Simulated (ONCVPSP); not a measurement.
**indium (In) ONCV: all-electron and pseudo phase curves**

| Quantity | Value |
| --- | --- |
| Element | In (Z = 49) |
| Generator | ONCVPSP 4.0.1 |
| Type | optimised norm-conserving Vanderbilt (ONCV) |
| Functional | PBE |
| Relativity | scalar-relativistic |
| Frozen core | [Ar] 3d10 |
| Valence charge | 21 |
| Reference configuration | 4s2 4p6 4d10 5s2 5p1 |
| Partial waves | 4s+5s: rc 1.30 bohr, ncon 4, nbas 7, qcut 11.5 1/bohr, 3 projectors, debl 0.7 Ha; 4p+5p: rc 1.30 bohr, ncon 4, nbas 8, qcut 11.8 1/bohr, 2 projectors; 4d: rc 1.25 bohr, ncon 5, nbas 9, qcut 14.2 1/bohr, 2 projectors, debl 0.3 Ha |
| Local potential | polynomial inside 0.95 bohr (lpopt 1, dvloc0 1 Ha) |
| Core correction | Teter function fitted to the true core (icmod 2), fcfact 0.7 |

In the d channel the program set the typed energies aside and used -0.684, 0.250 Ha.

The phase is arctan(r·R′/R) of the radial function R(r), unwrapped; energies in Ha, scanned from -6 to 5 Ha. A pole is an energy at which the radial function vanishes at the test radius. The pseudo phase is shifted by a multiple of π to meet the all-electron one at the reference energy, and phase errors are pseudo minus all-electron; the curves can meet again beyond the range given. Levels narrower than the energy grid can be missing from the lists of poles.

| channel | radius (bohr) | reference energy (Ha) | poles, all-electron | poles, pseudo | unbroken range about the reference energy with phases within 0.05 rad | phase error 1 Ha above the reference energy (rad) |
| --- | --- | --- | --- | --- | --- | --- |
| s | 1.32 | -0.30 | -3.52 | -3.52 | the whole range | +0.000 |
| p | 1.32 | -0.09 | -1.66 | -1.66 | the whole range | -0.000 |
| d | 1.27 | -0.68 | 1.62 | 1.62 | the whole range | +0.000 |

Phases in the d channel:

```tsv
E (Ha)	all-electron	pseudo
-5.96	1.220	1.220
-5.40	1.186	1.186
-4.84	1.141	1.141
-4.28	1.079	1.079
-3.72	0.989	0.988
-3.16	0.843	0.843
-2.60	0.585	0.585
-2.04	0.111	0.111
-1.48	-0.523	-0.523
-0.92	-0.979	-0.979
-0.36	-1.229	-1.229
0.20	-1.375	-1.375
0.76	-1.470	-1.470
1.32	-1.540	-1.540
1.88	-1.596	-1.596
2.44	-1.646	-1.646
3.00	-1.694	-1.694
3.56	-1.744	-1.744
4.12	-1.801	-1.802
4.68	-1.871	-1.872
```

Run time: the ONCVPSP run behind this needed 4.1 s of wall time on one thread (processor not recorded).
